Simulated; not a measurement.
The numbers below are computed, except where a source is named.
Question: Spin polarisation of the 5s1 shell in neutral rubidium. Start: [Kr] 5s(up 0.5, down 0.5); electrons of 5s are moved from spin down to spin up, other shells keep equal spins. Code: a radial shooting solver on a logarithmic mesh with Libxc functionals. Model: scalar-relativistic Kohn-Sham, PBEsol, spin-polarised, spherical densities, point nucleus. Estimate the energy gained and the exchange splitting at a moment of 0.75 Bohr magnetons.

Answer: At moment 0.75 the spin-polarisation energy is -0.090 eV and the 5s exchange splitting 0.470 eV, that is 0.627 eV per Bohr magneton; E = -I m^2/4 would give I = 0.642 eV.

Two timed runs behind this took 0.2 s of wall time each, on one thread (processor not recorded).
